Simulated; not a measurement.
The numbers below are computed, except where a source is named.
All-electron atom: Bh II in [Rn] 5f12 6d7 7p1 (not the ground configuration). Level of theory: scalar-relativistic Kohn-Sham, SCAN, spin-polarised, spherical densities, finite nucleus; open shells are filled with parallel spins first (spin-orbit coupling, left out, can overturn this in heavy ions); meta-GGA in the generalised Kohn-Sham scheme; Fermi nuclear charge, rms radius 5.97 fm (estimated from 0.836 A^(1/3) + 0.57 fm) (a radial shooting solver on a logarithmic mesh with Libxc functionals).

Unscreened Slater integrals over Kohn-Sham orbitals (hartree). They are taken over the spin-up orbitals.

\begin{tabular}{lr}
integral & value \\ \hline
F0(7p,7p) & 0.25079 \\
F2(7p,7p) & 0.13663 \\
F0(7p,6d) & 0.30273 \\
F2(7p,6d) & 0.11061 \\
G1(7p,6d) & 0.059126 \\
G3(7p,6d) & 0.045800 \\
F0(7p,5f) & 0.32713 \\
F2(7p,5f) & 0.045745 \\
G2(7p,5f) & 0.010859 \\
G4(7p,5f) & 0.0097911 \\
F0(7p,6p) & 0.31662 \\
F2(7p,6p) & 0.075687 \\
G0(7p,6p) & 0.012460 \\
G2(7p,6p) & 0.017450 \\
F0(6d,6d) & 0.47587 \\
F2(6d,6d) & 0.25187 \\
F4(6d,6d) & 0.16787 \\
F0(6d,5f) & 0.59807 \\
F2(6d,5f) & 0.17653 \\
F4(6d,5f) & 0.087850 \\
G1(6d,5f) & 0.064331 \\
G3(6d,5f) & 0.056107 \\
G5(6d,5f) & 0.044775 \\
F0(6d,6p) & 0.55163 \\
F2(6d,6p) & 0.26733 \\
G1(6d,6p) & 0.29736 \\
G3(6d,6p) & 0.18701 \\
F0(5f,5f) & 1.1249 \\
F2(5f,5f) & 0.57150 \\
F4(5f,5f) & 0.37988 \\
F6(5f,5f) & 0.28179 \\
F0(5f,6p) & 0.81117 \\
F2(5f,6p) & 0.33206 \\
G2(5f,6p) & 0.16963 \\
G4(5f,6p) & 0.13311 \\
F0(6p,6p) & 0.69404 \\
F2(6p,6p) & 0.38168 \\
\end{tabular}

Derived for the open shells (J is the average intra-shell exchange parameter used in DFT+U). 5f: F4/F2 = 0.665, F6/F2 = 0.493, J = (286 F2 + 195 F4 + 250 F6)/6435 = 0.04786 hartree. 6d: Racah B = F2/49 - 5 F4/441 = 0.003237 hartree, C = 35 F4/441 = 0.01332 hartree, C/B = 4.12, F4/F2 = 0.667, J = (F2 + F4)/14 = 0.02998 hartree. 7p: J = F2/5 = 0.02733 hartree.

Timing: the calculation behind this needed 0.44 s (wall time) on one thread (processor not recorded).
